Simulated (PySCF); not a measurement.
Screening by computed properties: pick the candidate that meets the target.

All species are isolated and taken at one optimised geometry, non-relativistic unless stated; the electronic structure was computed with PySCF and density fitting.

Dipoles, sizes and rotational constants follow the conformer. The torsions of the flexible species, by atom-mapped SMILES:
- `[CH3:1][C@@H:2]([F:3])[CH2:4][C@H:5]([F:6])[C:7]#[N:8]`: C1–C2–C4–C5 176°, C2–C4–C5–F6 -68°
- `[CH3:1][CH:2]([CH3:3])[NH:4][SiH2:5][SiH3:6]`: C1–C2–N4–Si5 -89°, C2–N4–Si5–Si6 -175°
- `[CH3:1][O:2]/[CH:3]=[P:4]\[n:5]1[cH:6][cH:7][cH:8][cH:9]1`: C1–O2–C3–P4 176°, C3–P4–N5–C6 19°
- `[CH3:1][C:2](=[O:3])[CH:4]([F:5])[F:6]`: C1–C2–C4–F5 -58°
- `[F:1][C:2]([F:3])([F:4])[SiH:5]1[NH:6][SiH2:7][NH:8]1`: F1–C2–Si5–N6 -47°
- `[NH2:1][CH2:2][CH2:3][CH:4]([SiH3:5])[SiH3:6]`: N1–C2–C3–C4 -61°, C2–C3–C4–Si5 -75°, H–N1–C2–C3 165°, H–N1–C2–C3 -74°
- `[F:1][CH2:2][C@@H:3]1[O:4][C@@H:5]1[F:6]`: F1–C2–C3–O4 178°

The conformers of `N#C[C@H]1CCCC[SiH2]1` aren't listed.

Question: Wanted: static isotropic polarisability between 70 au and 90 au (PBE0/def2-SVPD) and electronic spatial extent ⟨r²⟩ about the centre of nuclear charge below 1100 bohr² (PBE0/def2-SVPD), at GFN2-xTB geometries. Which candidate meets both?
A. `[SiH3]c1cnns1`
B. `FC(F)(F)[SiH]1N[SiH2]N1`
C. `N#C[C@@H](F)C[C@H](F)C`
D. `CC(C)N[SiH2][SiH3]`
E. `CO/C=P\n1cccc1`
F. `C(CC([SiH3])[SiH3])N`
G. `CC(=O)C(F)F`

Answer: A. Computed values:
| species | static isotropic polarisability | electronic spatial extent ⟨r²⟩ about the centre of nuclear charge |
| --- | --- | --- |
| CC(=O)C(F)F | 41.8 au | 528 bohr² |
| N#C[C@@H](F)C[C@H](F)C | 65.4 au | 1190 bohr² |
| FC(F)(F)[SiH]1N[SiH2]N1 | 75.4 au | 1380 bohr² |
| [SiH3]c1cnns1 | 79.2 au | 838 bohr² |
| C(CC([SiH3])[SiH3])N | 100.4 au | 1060 bohr² |
| CC(C)N[SiH2][SiH3] | 103.5 au | 1461 bohr² |
| CO/C=P\n1cccc1 | 112.2 au | 1600 bohr² |

Question: Wanted: HOMO–LUMO gap above 7 eV (PBE0/def2-SVPD) and smallest rotational constant below 1.1 GHz (GFN2-xTB), at GFN2-xTB geometries. Which candidate meets both?
A. `FC[C@@H]1O[C@@H]1F`
B. `CC(C)N[SiH2][SiH3]`
C. `NCCC([SiH3])[SiH3]`
D. `CO/C=P\n1cccc1`
E. `N#C[C@@H](F)C[C@@H](C)F`

Answer: E. Computed values:
| species | HOMO–LUMO gap | smallest rotational constant |
| --- | --- | --- |
| CO/C=P\n1cccc1 | 4.94 eV | 0.698 GHz |
| CC(C)N[SiH2][SiH3] | 6.64 eV | 0.851 GHz |
| NCCC([SiH3])[SiH3] | 7.32 eV | 1.295 GHz |
| N#C[C@@H](F)C[C@@H](C)F | 9.28 eV | 0.985 GHz |
| FC[C@@H]1O[C@@H]1F | 9.71 eV | 2.047 GHz |

Question: Wanted: HOMO energy above -6.4 eV (PBE0/def2-SVPD) and lowest triplet excitation (Tamm–Dancoff) below 5.5 eV (TDA PBE0/def2-SVPD), at GFN2-xTB geometries. Which candidate meets both?
A. `CC(C)N[SiH2][SiH3]`
B. `CO/C=P\n1cccc1`
C. `[SiH3]c1cnns1`
D. `C1CCC[C@H](C#N)[SiH2]1`
E. `NCCC([SiH3])[SiH3]`
F. `FC[C@@H]1O[C@@H]1F`

Answer: B. Computed values:
```
               species  HOMO energy  lowest triplet excitation (Tamm–Dancoff)
    FC[C@@H]1O[C@@H]1F     -8.92 eV                                   7.84 eV
C1CCC[C@H](C#N)[SiH2]1     -8.17 eV                                   6.26 eV
         [SiH3]c1cnns1     -7.57 eV                                   3.25 eV
    NCCC([SiH3])[SiH3]     -7.01 eV                                   5.93 eV
    CC(C)N[SiH2][SiH3]     -6.73 eV                                   5.09 eV
        CO/C=P\n1cccc1     -6.13 eV                                   2.57 eV
```

Timing: 9 timed runs behind this (TDDFT PBE0/def2-SVPD; inputs of 10 to 19 atoms) took 17 to 98 s of wall time each (median 47 s), on one thread of various Arm Neoverse and Intel Xeon processors (where recorded). Some hosts were shared, so the times are rough.
